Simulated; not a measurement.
C4H12Cl4Ga2N2⁻, that is (Cl2Ga-mu-NMe2)2 with one electron more. Charge -1, multiplicity 2. Geometry r2SCAN-D4/def2-SVP, that of the neutral singlet; atoms count from 1.

Cartesian coordinates in Å:
```
Ga -0.8318 -0.0837 1.1490
Cl -2.9723 -0.3122 0.9548
Cl 0.0101 0.0148 3.1373
N 0.1491 -1.4042 0.0058
C 1.2174 -2.1339 0.7219
C -0.7360 -2.3552 -0.7002
Ga 0.8256 0.0830 -1.1535
Cl 2.9671 0.3120 -0.9707
Cl -0.0267 -0.0170 -3.1373
N -0.1501 1.4041 -0.0066
C -1.2153 2.1410 -0.7198
C 0.7395 2.3487 0.7023
H 1.8243 -2.7174 0.0096
H 1.8781 -1.4320 1.2477
H 0.7784 -2.8220 1.4635
H -0.1582 -2.9409 -1.4346
H -1.2033 -3.0478 0.0196
H -1.5320 -1.8183 -1.2328
H -1.8200 2.7240 -0.0054
H -0.7733 2.8305 -1.4583
H -1.8786 1.4438 -1.2488
H 1.5326 1.8064 1.2340
H 1.2109 3.0407 -0.0155
H 0.1645 2.9355 1.4380
```

Single mean-field runs in def2-TZVP are fitted with def2-universal-jkfit. The highest occupied level of the charge -1 doublet lies above zero (up to 1.96 eV). By energy differences it is unbound by 0.60 eV (vertical, against the charge 0 singlet, at PBE0-D4/def2-TZVP) and held by the finite basis.

Question: Estimate the Mulliken populations from the PBE0/def2-TZVP orbitals of the program.

Answer: 
```tsv
atom	charge (e)	spin (α − β)
Ga1	0.26	0.34
Cl2	-0.38	0.02
Cl3	-0.38	0.02
N4	-0.11	0.05
C5	-0.25	-0.06
C6	-0.25	-0.06
Ga7	0.26	0.34
Cl8	-0.38	0.02
Cl9	-0.38	0.02
N10	-0.11	0.05
C11	-0.25	-0.06
C12	-0.25	-0.06
H13	0.09	0.03
H14	0.12	0.04
H15	0.09	0.03
H16	0.09	0.03
H17	0.09	0.03
H18	0.12	0.04
H19	0.09	0.03
H20	0.09	0.03
H21	0.12	0.04
H22	0.12	0.04
H23	0.09	0.03
H24	0.09	0.03
```
Mulliken values depend strongly on the basis.

Question: Where does the spin sit?

Answer: Summed by element: Ga 0.67, Cl 0.09, N 0.11, C -0.24, H 0.38, of 1 unpaired in all. Largest on single atoms: Ga1 0.34, Ga7 0.34, C12 -0.06.

Question: And the Mayer bond orders between heavy atoms (over 0.3)?

Answer: Ga1–Cl2 0.87 (2.16 Å); Ga1–Cl3 0.87 (2.16 Å); Ga1–N4 0.70 (2.00 Å); Ga1–N10 0.70 (2.00 Å); N4–C5 0.98 (1.48 Å); N4–C6 0.98 (1.48 Å); N4–Ga7 0.70 (2.00 Å); Ga7–Cl8 0.87 (2.16 Å); Ga7–Cl9 0.87 (2.16 Å); Ga7–N10 0.70 (2.00 Å); N10–C11 0.98 (1.48 Å); N10–C12 0.98 (1.48 Å).
